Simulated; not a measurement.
Reactions of CH6OSSn (`O[CH2][SnH2][SH]`).

Isolated molecules relaxed with PBE0-D4/def2-TZVP; ΔE leaves out vibrations. CCSD(T)/CBS is the MP2 limit (def2-TZVPP, def2-QZVPP) plus CCSD(T) − MP2 in def2-TZVPP, frozen cores. This one scheme is used for every species. Functionals use def2-TZVPP. def2 core potentials past Kr. For Br, In, Sn outer-core shells are correlated without core-valence functions, which leaves a few kJ/mol of doubt a bond. Scalar relativity is left out up to krypton. One conformer a species, not always the lowest.

```json
{"reaction": "`O[CH2][SnH2][SH]` + H₂ → `[SH][SnH3]` + CH₃OH", "CCSD(T)/CBS(def2) (eV)": "-0.38"}
{"reaction": "`O[CH2][SnH2][SH]` + `NCS` → `NCSCO` + `[SH][SnH3]`", "CCSD(T)/CBS(def2) (eV)": "-0.02"}
{"reaction": "`O[CH2][SnH2][SH]` + H₂O → `O[CH2][SnH2][OH]` + H₂S", "CCSD(T)/CBS(def2) (eV)": "0.54"}
{"reaction": "`O[CH2][SnH2][SH]` + `[OH][In]([F])[F]` → `[OH][SnH2][SH]` + `O[CH2][In]([F])[F]`", "CCSD(T)/CBS(def2) (eV)": "-0.15"}
{"reaction": "`O[CH2][SnH2][SH]` + HCl → `O[CH2][SnH2][Cl]` + H₂S", "CCSD(T)/CBS(def2) (eV)": "-0.26"}
{"reaction": "`O[CH2][SnH2][SH]` + `CCB(O)Br` → `O[CH2][SnH2][OH]` + `CCB(S)Br`", "CCSD(T)/CBS(def2) (eV)": "1.04"}
{"reaction": "`O[CH2][SnH2][SH]` → `SC[O][SnH3]`", "CCSD(T)/CBS(def2) (eV)": "?"}
{"reaction": "`O[CH2][SnH2][SH]` + `N#CO` → `N#COCO` + `[SH][SnH3]`", "CCSD(T)/CBS(def2) (eV)": "?"}
{"reaction": "`O[CH2][SnH2][SH]` + `BOCF` → `F[CH2][SnH2][SH]` + `BOCO`", "CCSD(T)/CBS(def2) (eV)": "?"}
{"reaction": "`O[CH2][SnH2][SH]` + H₂S → `[SH][SnH2][SH]` + CH₃OH", "CCSD(T)/CBS(def2) (eV)": "-0.88"}
```

(1) Fill in the missing values. (Estimate.)

Largest T1 diagnostic: 0.018, for `[OH][In]([F])[F]`.

Answers

(1) The program gave: `O[CH2][SnH2][SH]` → `SC[O][SnH3]`: +0.52 eV; `O[CH2][SnH2][SH]` + `N#CO` → `N#COCO` + `[SH][SnH3]`: +0.26 eV; `O[CH2][SnH2][SH]` + `BOCF` → `F[CH2][SnH2][SH]` + `BOCO`: +0.06 eV.

Wall times of runs on species here (2 to 12 atoms): PBE0-D4/def2-TZVPP single point (23 runs), 0.05 to 4.5 s each on 2 to 4 threads; PBE0-D4/def2-TZVP vibrational analysis (18 runs), 0.15 s to 3.9 min each on 2 to 4 threads, plus one NVIDIA H100 GPU for one of the runs. They ran on various AMD EPYC, Arm Neoverse and Intel Xeon processors (where recorded). Some hosts and some GPUs were shared with other jobs. The program was a development build.
